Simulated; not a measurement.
The numbers below are computed, except where a source is named.
Species: Og. Configuration: [Rn] 5f14 6d10 7s2 7p6 (a chosen configuration; the ground configuration is not known). Level of theory: non-relativistic Kohn-Sham, r2SCAN, spin-polarised, spherical densities, point nucleus; meta-GGA in the generalised Kohn-Sham scheme; relativity is left out, which matters for an element this heavy (a radial shooting solver on a logarithmic mesh with Libxc functionals).

Unscreened Slater integrals over Kohn-Sham orbitals (eV). They are taken over the spin-up orbitals.

F0(7p,7p): 8.7817
F2(7p,7p): 4.8120
F0(7p,7s): 9.4255
G1(7p,7s): 6.3544
F0(7p,6d): 10.821
F2(7p,6d): 3.3738
G1(7p,6d): 0.91019
G3(7p,6d): 0.86684
F0(7p,6p): 11.000
F2(7p,6p): 2.8537
G0(7p,6p): 0.41755
G2(7p,6p): 0.59547
F0(7s,7s): 10.282
F0(7s,6d): 12.361
G2(7s,6d): 1.5524
F0(7s,6p): 12.628
G1(7s,6p): 0.81006
F0(6d,6d): 19.340
F2(6d,6d): 10.514
F4(6d,6d): 7.2014
F0(6d,6p): 20.733
F2(6d,6p): 11.118
G1(6d,6p): 13.792
G3(6d,6p): 8.7789
F0(6p,6p): 22.571
F2(6p,6p): 12.470

Timing: the calculation behind this needed 0.36 s on one thread (processor not recorded).
